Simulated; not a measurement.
Computed with an electronic-structure code on PBE0-D4/def2-TZVP structures; ΔE is electronic, products minus reactants. CCSD(T)/CBS is the MP2 limit (def2-TZVPP, def2-QZVPP) plus CCSD(T) − MP2 in def2-TZVPP, frozen cores. DFT in def2-TZVPP. B3LYP here is the variant with VWN-RPA as its local correlation; programs differ in this. def2 core potentials past Kr. For Sn outer-core shells are correlated without core-valence functions, which leaves a few kJ/mol of doubt a bond. Each species was taken in one conformer, which may not be the lowest.

Consider the redistribution: `C[O][Sn]([Cl])([Cl])[Cl]` + `C[Si](O)(S)Cl` → `C[O][Sn]([SH])([Cl])[Cl]` + `C[Si](O)(Cl)Cl`.

Task: Is it downhill or uphill in electronic energy at CCSD(T)/CBS, and by how much? (An estimate is asked.)

Result: The calculation gave: Downhill: ΔE = -24.2 kJ/mol.

Task: What do these levels give: PBE-D4, B3LYP-D4, ωB97X-V, B2PLYP, SCS-MP2/def2-TZVPP, CCSD/def2-TZVPP? (Best estimate.)

Result: The calculation gave: PBE-D4 -23.3, B3LYP-D4 -24.7, ωB97X-V -23.1, B2PLYP -25.0, SCS-MP2/def2-TZVPP -25.2, CCSD/def2-TZVPP -24.5 kJ/mol.

Largest T1 diagnostic among the species: 0.013.

Wall times of runs on species here: PBE0-D4/def2-TZVP vibrational analysis (2 runs), 2.1 to 4.7 min each. They ran on 4 threads of Arm Neoverse V1. Shared hosts; development build.
